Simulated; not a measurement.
Reactions of C$_{3}$H$_{9}$NSi (`C=NC[SiH2]C`).

Calculated with an electronic-structure code (gas phase, PBE0-D4/def2-TZVP geometries, no zero-point term in ΔE). CCSD(T)/CBS adds triple-zeta CCSD(T) − MP2 to the extrapolated MP2 energy (def2 sets, frozen cores). This one scheme is used for every species, atoms too. DFT in def2-TZVPP. B3LYP here is the variant with VWN-RPA as its local correlation; programs differ in this. No spin–orbit coupling; open shells (•) take unrestricted orbitals. Spin–orbit coupling would lower the free atoms: a little for C, Si. Bonds to Br are less sure, by a few kJ/mol each and by 10 to 20 or more in all where they break to atoms, as the def2 sets lack core-valence functions. Scalar relativity is left out up to krypton. Each species was taken in one conformer, which may not be the lowest.

```json
{"reaction": "`C=NC[SiH2]C` → `C=NC[SiH3]` + `[CH2]` (triplet)", "PBE0-D4 (eV)": "4.96", "CCSD/CBS(def2) (eV)": "4.86", "MP2/CBS(def2) (eV)": "5.13", "B3LYP-D4 (eV)": "4.89"}
{"reaction": "`C=NC[SiH2]C` + H₂O → `C=NCO` + `C[SiH3]`", "PBE0-D4 (eV)": "0.67", "CCSD/CBS(def2) (eV)": "0.69", "MP2/CBS(def2) (eV)": "0.81", "B3LYP-D4 (eV)": "0.64"}
{"reaction": "`C=NC[SiH2]C` + H₂ → `C=NC[SiH3]` + CH₄", "PBE0-D4 (eV)": "-0.24", "CCSD/CBS(def2) (eV)": "-0.28", "MP2/CBS(def2) (eV)": "-0.18", "B3LYP-D4 (eV)": "-0.27"}
{"reaction": "`C=NC[SiH2]C` + `O[SiH2]F` → `C[SiH2]O[SiH2]F` + `C=NC`", "PBE0-D4 (eV)": "-1.13", "CCSD/CBS(def2) (eV)": "-1.27", "MP2/CBS(def2) (eV)": "-1.22", "B3LYP-D4 (eV)": "-1.25"}
{"reaction": "`C=NC[SiH2]C` + `SS` → `C[SiH2]CSS` + `C=N`", "PBE0-D4 (eV)": "-0.20", "CCSD/CBS(def2) (eV)": "-0.21", "MP2/CBS(def2) (eV)": "-0.27", "B3LYP-D4 (eV)": "-0.18"}
{"reaction": "`C=NC[SiH2]C` → `C=N[SiH2]C` + `[CH2]` (triplet)", "PBE0-D4 (eV)": "3.93", "CCSD/CBS(def2) (eV)": "3.76", "MP2/CBS(def2) (eV)": "4.00", "B3LYP-D4 (eV)": "3.84"}
{"reaction": "`C=NC[SiH2]C` → `C=C([SiH3])NC`", "PBE0-D4 (eV)": "0.39", "CCSD/CBS(def2) (eV)": "0.47", "MP2/CBS(def2) (eV)": "0.44", "B3LYP-D4 (eV)": "0.41"}
{"reaction": "`C=NC[SiH2]C` + `BO` → `BO[SiH2]C` + `C=NC`", "PBE0-D4 (eV)": "-0.89", "CCSD/CBS(def2) (eV)": "-1.03", "MP2/CBS(def2) (eV)": "-0.99", "B3LYP-D4 (eV)": "-0.99"}
{"reaction": "`C=NC[SiH2]C` → 3 C• + 9 H• + N• + Si•", "PBE0-D4 (eV)": "54.08", "CCSD/CBS(def2) (eV)": "53.17", "MP2/CBS(def2) (eV)": "54.30", "B3LYP-D4 (eV)": "54.13"}
{"reaction": "`C=NC[SiH2]C` + HBr → `C[SiH2]Br` + `C=NC`", "PBE0-D4 (eV)": "-1.08", "CCSD/CBS(def2) (eV)": "-1.13", "MP2/CBS(def2) (eV)": "-1.15", "B3LYP-D4 (eV)": "-1.06"}
```

Problem. Give the CCSD(T)/CBS values in the same order. (Estimate.)

Solution. Computed: 4.98, 0.72, -0.24, -1.23, -0.23, 3.89, 0.46, -0.99, 53.89, -1.11 eV.

Largest T1 diagnostic: 0.014, for `BO`.

Wall-clock times of runs on species here (2 to 14 atoms): PBE0-D4/def2-TZVPP single point (20 runs), 0.05 to 6 s each; B3LYP-D4/def2-TZVPP single point (20 runs), 0.1 to 9 s each; PBE0-D4/def2-TZVP relaxation (20 runs), 0.15 s to 4 min each; CCSD(T)/def2-TZVPP single point (20 runs), 0.1 s to 7.4 min each; PBE0-D4/def2-TZVP vibrational analysis (18 runs), 0.15 s to 4.7 min each. They ran on 2 to 4 threads of various AMD EPYC and Arm Neoverse processors (where recorded). Some hosts were shared with other jobs. The program was a development build.
